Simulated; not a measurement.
`[SiH3]CSSS` + `[OH][MgH]` → `[MgH][O][SiH3]` + `CSSS`  (ligand exchange at the Si–C bond)

Gas-phase electronic energies from the program, PBE0-D4/def2-TZVP geometries. CCSD(T)/CBS is the MP2 limit (def2-TZVPP, def2-QZVPP) plus CCSD(T) − MP2 in def2-TZVPP, frozen cores. DFT in def2-TZVPP. For Mg outer-core shells are correlated without core-valence functions, which leaves a few kJ/mol of doubt a bond. Each species was taken in one conformer, which may not be the lowest.

```tsv
level	ΔE (kJ/mol)
PBE	-120.4
CCSD/def2-TZVPP	-135.6
SCS-MP2/def2-QZVPP	-135.7
CCSD/CBS(def2)	-132.7
```

(1) What does CCSD(T)/CBS give? (Best estimate.)

Largest T1 diagnostic among the species: 0.014.

Answers

(1) Computed: -128.6 kJ/mol. The listed levels differ from it by 8.2, -7.0, -7.1, -4.1 kJ/mol.

The D4 term adds +8.9 kJ/mol with B3LYP and +5.1 kJ/mol with PBE0; it sums over pairs of atoms, weighted by their polarisabilities, and B3LYP, whose exchange is more repulsive, gets the larger term. In def2-TZVPP, CCSD(T) changes the Hartree–Fock value by +28.2 kJ/mol (the triples alone add +4.1 kJ/mol) and MP2 changes it by +29.7 kJ/mol.

B3LYP here is the variant with VWN-RPA as its local correlation; programs differ in this.

CCSD(T)/CBS has its own doubt, a few kJ/mol and more with outer-core shells, so smaller differences from it don't rank the levels.

Wall times of runs on species here (4 to 11 atoms): PBE0-D4/def2-TZVPP single point (4 runs), 0.4 to 5.5 s each; PBE0-D4/def2-TZVP relaxation (4 runs), 4.4 to 60 s each; MP2/def2-QZVPP single point (3 runs), 8.5 to 42 s each; CCSD(T)/def2-TZVPP single point (4 runs), 0.95 s to 4.4 min each. They ran on 2 to 4 threads of Arm Neoverse V1 (where recorded). Some hosts were shared with other jobs. The program was a development build.
